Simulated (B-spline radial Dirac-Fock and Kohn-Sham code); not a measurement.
## Elastic scattering of 19.8 keV electrons by atomic flerovium

Model: relativistic (Dirac) partial waves in the static field of the Dirac-Fock atom with Furness-McCarthy exchange, without polarisation or absorption potentials. Program: a radial atomic solver.

```
θ (°)  dσ/dΩ (a₀²/sr)  Sherman function
    5            18.0             0.000
   10            2.31            -0.002
   15           0.712             0.002
   20           0.300             0.015
   25           0.151             0.028
   30          0.0881             0.025
   35          0.0569            -0.002
   40          0.0396            -0.049
   45          0.0293            -0.098
   50          0.0226            -0.128
   55          0.0180            -0.126
   60          0.0146            -0.085
   65          0.0119            -0.009
   70         0.00969             0.094
   75         0.00787             0.213
   80         0.00633             0.334
   85         0.00504             0.442
   90         0.00400             0.513
   95         0.00319             0.513
  100         0.00263             0.405
  105         0.00231             0.175
  110         0.00222            -0.127
  115         0.00234            -0.399
  120         0.00266            -0.570
  125         0.00314            -0.635
  130         0.00376            -0.626
  135         0.00446            -0.578
  140         0.00521            -0.511
  145         0.00599            -0.440
  150         0.00674            -0.368
  155         0.00743            -0.300
  160         0.00804            -0.234
  165         0.00855            -0.173
  170         0.00892            -0.114
  175         0.00915            -0.056
```

The total elastic cross section is 3.01 a₀², the first transport cross section 0.0971 a₀² and the second, weighted with (3/2) sin²θ, 0.160 a₀². The mean deflection is ⟨1 − cos θ⟩ = 0.0323, and 0.83 % of the collisions scatter beyond 90°.

On this grid of angles the cross section has a minimum near 110°.

Values without a named source are computed, but for edge energies of neutral atoms, which are taken from tables.
